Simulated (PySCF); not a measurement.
Isomers of H3B2N. Isolated molecules, 0 K electronic values unless said otherwise. One relaxed conformer stands for each flexible species; it need not be the lowest. Strings in code marks are SMILES.

The LUMO from two functionals at the same geometries (CAM-B3LYP-D3(BJ)/def2-TZVP), both in PySCF: PBE-D3(BJ)/def2-TZVP and CAM-B3LYP-D3(BJ)/def2-TZVP. All were run as closed-shell singlets. For `B=BN` this is probably not the ground state: its two frontier π levels lie close together (lowest singlet excitation 0.37 eV with CAM-B3LYP), which favours a triplet. 

```json
[
 {"species": "`B=BN`", "CAM-B3LYP-D3(BJ)/def2-TZVP (eV)": "-1.44"},
 {"species": "`BN=B`", "CAM-B3LYP-D3(BJ)/def2-TZVP (eV)": "-0.50"},
 {"species": "`BB=N`", "CAM-B3LYP-D3(BJ)/def2-TZVP (eV)": "-1.61"}
]
```

Q: What does PBE-D3(BJ)/def2-TZVP give for each?

A: 
- `B=BN`: -3.64
- `BN=B`: -2.61
- `BB=N`: -3.67
Over these rows, drawn at random from the members with no instability flagged (it was tested for open shells, ions and some series alone), PBE minus CAM-B3LYP-D3(BJ): mean -2.12 eV, from -2.20 eV to -2.07 eV.
